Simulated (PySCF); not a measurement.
Identify the unknown among the candidates.

All candidates are C3H7FSi.

- Valence photoelectron: vertical ionisation energy: 8.96 eV [ΔSCF CAM-B3LYP/def2-SVPD]
- XPS: Si2p3/2 106.6, C1s 290.3, C1s 290.8, C1s 292.1, F1s 692.2, Si1s 1846.3 eV [ΔSCF SCAN, pcX-2 on the ionised atom, pcseg-1 elsewhere, spin-free X2C, 2p3/2 from a spin–orbit splitting computed afterwards within the 2p shell]
- Dipole: 1.88 D [CAM-B3LYP/def2-SVPD]
- Polarisability: 64.9 au [CAM-B3LYP/def2-SVPD]
- Rotational structure: rotational constants A, B, C: 4.675, 3.850, 2.550 GHz [PBE0-D3(BJ)/def2-SVP]
- 13C NMR: chemical shifts (computed TMS as zero) by class: 84.8 (1 C), 14.4 (1 C), 11.5 (1 C) ppm [GIAO PBE/pcSseg-2]
- UV, first state: lowest singlet excitation: 6.01 eV (206 nm, f = 0.002) [TDDFT CAM-B3LYP/def2-SVPD]
- 1H NMR: chemical shifts (computed TMS as zero) by class: 5.40 (1 H), 2.78 (1 H), 2.68 (1 H), 1.43 (1 H), 1.40 (3 H) ppm [GIAO PBE/pcSseg-2]
- NMR, other nuclei: isotropic shieldings of nuclei other than C and H, by class: 435 (1 F), 464 (1 Si) ppm [GIAO PBE/pcSseg-2]

Electronic properties: PySCF, gas phase, density fitting. Levels stand in brackets. Geometry: PBE0-D3(BJ)/def2-SVP; no solvent, vibrations or thermal averaging. Each NMR value is the plain mean over a class of atoms that symmetry, rotation or inversion makes alike.

Question: Which candidate is it?
A. `C=C[SiH2]CF`
B. `C[C@@H]1[SiH2][C@@H]1F`
C. `C/C([SiH3])=C/F`
D. `C/C([SiH3])=C\F`
E. `F[C@H]1CC[SiH2]1`

Answer: B. It is `C[C@@H]1[SiH2][C@@H]1F`. Numbering: `[CH3:1][C@@H:2]1[SiH2:3][C@@H:4]1[F:5]`. Its formula, C3H7FSi, gives 1 degree of unsaturation: 1 ring and 0 π bonds in the structure found. 3 carbons fall into 3 classes; from least to most shielded: sp3 C–F carbon [C4] (84.8 ppm), ring sp3 carbon bound to silicon [C2] (14.4 ppm), methyl carbon [C1] (11.5 ppm). Hydrogen classes from least to most shielded: 1 H on an sp3 C–F carbon, C4 (5.40 ppm), 1 H on an SiH2 silicon, Si3 (2.78 ppm), 1 H on an SiH2 silicon, Si3 (2.68 ppm), 1 H on an sp3 carbon bound to silicon, C2 (1.43 ppm), 3 H on a methyl carbon, C1 (1.40 ppm, a mean of values up to 0.5 ppm apart in this geometry). The other shieldings belong to: 435 ppm, alkyl fluorine [F5]; 464 ppm, SiH2 silicon [Si3]. The core levels belong to: Si2p3/2 106.6 eV, SiH2 silicon [Si3]; C1s 290.3 eV, sp3 carbon bound to silicon [C2]; C1s 290.8 eV, methyl carbon [C1]; C1s 292.1 eV, sp3 C–F carbon [C4]; F1s 692.2 eV, alkyl fluorine [F5]; Si1s 1846.3 eV, SiH2 silicon [Si3]. The first electron is taken from the HOMO, whose largest Löwdin shares are 0.29 on the SiH2 silicon, 0.22 on the sp3 C–F carbon, 0.21 on the sp3 carbon bound to silicon and 0.10 on the alkyl fluorine. The optimised geometry has point group C1 and is an asymmetric top.

The others, at the same levels:
- `C/C([SiH3])=C\F` fails: its computed 13C shifts are 163.5 (1 C), 114.4 (1 C), 12.9 (1 C) ppm, core binding energies are Si2p3/2 106.8, C1s 290.3, C1s 291.0, C1s 292.6, F1s 692.9, Si1s 1846.6 eV and 1H shifts are 6.90 (1 H), 4.21 (3 H), 1.89 (3 H) ppm.
- `C/C([SiH3])=C/F` fails: its computed 13C shifts are 167.4 (1 C), 113.9 (1 C), 18.8 (1 C) ppm, core binding energies are Si2p3/2 106.7, C1s 290.3, C1s 291.1, C1s 292.6, F1s 693.0, Si1s 1846.5 eV and 1H shifts are 7.19 (1 H), 4.26 (3 H), 1.80 (3 H) ppm.
- `F[C@H]1CC[SiH2]1` fails: its computed 13C shifts are 91.4 (1 C), 37.4 (1 C), -1.3 (1 C) ppm, 1H shifts are 5.15 (1 H), 5.00 (1 H), 4.76 (1 H), 2.93 (1 H), 2.39 (1 H), 0.96 (1 H), 0.65 (1 H) ppm and lowest singlet excitation is 6.90 eV (180 nm, f = 0.024) (against 6.01 eV).
- `C=C[SiH2]CF` fails: its computed lowest singlet excitation is 6.74 eV (184 nm, f = 0.007) (against 6.01 eV), vertical ionisation energy is 10.15 eV (against 8.96 eV) and rotational constant A is 7.693 GHz (against 4.675 GHz).

Each candidate is one conformer, not necessarily the lowest. The conformers computed, where there is a choice (atom-mapped SMILES and torsion angles):
- `[CH2:1]=[CH:2][SiH2:3][CH2:4][F:5]`: C1–C2–Si3–C4 123°, C2–Si3–C4–F5 60°

Time and hardware: 12 timed runs behind this (inputs of 12 atoms) needed 20 to 61 s of wall time each (median 40 s), on one thread (processor not recorded). Among them: PBE0-D3(BJ)/def2-SVP geometry optimisation (2 runs), 20 to 37 s each; PBE/pcSseg-2 NMR shielding (4 runs), 32 to 46 s each; TDDFT CAM-B3LYP/def2-SVPD (3 runs), 32 to 61 s each. Each time covers all that its run computed.
